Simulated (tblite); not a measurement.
C₇H₁₄NP.
Cartesian coordinates in Å at the GFN2-xTB level; atoms count from 1:
```
atom  x, y, z in Å
C1     2.9066   -0.5522    0.5651
C2     2.5703   -0.1777   -0.8350
C3     1.4500    0.4414   -1.1792
P4     0.2092    1.0347    0.0163
N5     0.3940    2.4185    0.7091
C6    -0.5403   -0.4423    0.9079
C7    -1.9270   -0.0204    0.3767
C8    -2.8070   -1.1673   -0.0881
C9    -1.4549    0.9320   -0.7483
H10    3.8899   -0.1665    0.8338
H11    2.1627   -0.1449    1.2504
H12    2.9381   -1.6368    0.6737
H13    3.2988   -0.4527   -1.5896
H14    1.2456    0.7224   -2.2058
H15    1.3038    2.5911    1.1136
H16   -0.2180   -1.3990    0.4980
H17   -0.4528   -0.4658    1.9935
H18   -2.4509    0.5559    1.1426
H19   -3.0468   -1.8245    0.7458
H20   -2.3000   -1.7519   -0.8541
H21   -3.7379   -0.7878   -0.5052
H22   -1.9875    1.8783   -0.8150
H23   -1.4507    0.4425   -1.7232
```

Calculated harmonic vibrations of the isolated species, GFN2-xTB (tblite), most abundant isotopes, no scaling. Against measured fundamentals such values can be off by several per cent, at times by over 20. One conformer, not necessarily the lowest.

Harmonic wavenumbers (cm⁻¹): 34.1, 59.4, 116.9, 159.5, 183.0, 195.2, 222.9, 239.2, 256.8, 327.9, 366.1, 397.4, 415.5, 455.9, 555.3, 669.5, 700.3, 711.7, 732.3, 758.8, 826.3, 881.5, 903.2, 914.3, 953.3, 974.3, 978.4, 997.9, 1035.1, 1049.1, 1099.9, 1117.9, 1168.5, 1171.8, 1193.3, 1195.3, 1204.3, 1278.1, 1297.1, 1312.9, 1394.0, 1410.8, 1417.1, 1429.6, 1459.4, 1470.4, 1499.2, 1500.4, 1677.8, 2958.2, 2968.1, 2982.9, 2986.0, 2993.5, 3002.5, 3004.1, 3012.0, 3017.2, 3021.1, 3024.9, 3030.5, 3033.9, 3396.2.

A = 2211, B = 937.1, C = 819.4 MHz; mass 143.086 u (most abundant isotopes); point group C1, symmetry number 1.

What is the zero-point energy?

½Σν̃ = 42400 cm⁻¹ = 121.23 kcal/mol.

Give the ideal-gas entropy at 400 K and 1 bar in the rigid-rotor, harmonic-oscillator model (classical rotation).

Translation 42.27, rotation 30.50, vibration 46.91: S = 119.7 cal/(mol K).

And Cp and H(400 K) − H(0)?

Cp = 56.85 cal/(mol K), of which vibrations give 48.90 (their classical limit is 63 R = 125.2); H(400 K) − H(0) = 12.99 kcal/mol without the zero-point energy, 9.81 from vibrations.

How do the functions run with temperature in this model?

| T (K) | S (cal/(mol K)) | Cp (cal/(mol K)) | H − H(0) (kcal/mol) | G − H(0) (kcal/mol) | ln q(vib) |
| --- | --- | --- | --- | --- | --- |
| 50 | 60.1 | 13.5 | 0.52 | -2.49 | 0.73 |
| 100 | 71.6 | 20.6 | 1.37 | -5.79 | 2.07 |
| 298.15 | 104.8 | 44.6 | 7.81 | -23.44 | 8.12 |
| 373.15 | 115.8 | 53.7 | 11.50 | -31.72 | 10.44 |
| 500 | 133.5 | 67.2 | 19.21 | -47.55 | 14.34 |
| 750 | 164.6 | 86.0 | 38.54 | -84.92 | 21.84 |
| 1000 | 191.2 | 98.4 | 61.69 | -129.48 | 28.87 |

q(vib) and H(0) count from the zero-point level.

Which modes carry the vibrational entropy at 400 K?

34.1 cm⁻¹: 6.16; 59.4 cm⁻¹: 5.06; 116.9 cm⁻¹: 3.72; 159.5 cm⁻¹: 3.12; 183.0 cm⁻¹: 2.85; 195.2 cm⁻¹: 2.73 cal/(mol K); the other 57 give 23.27 together.

Hindered rotation and anharmonicity are outside this model. Other conformers, if any are populated, would add a mixing term that is left out. The structure is chiral; the term R ln 2 for an equal mix with its mirror image is left out.
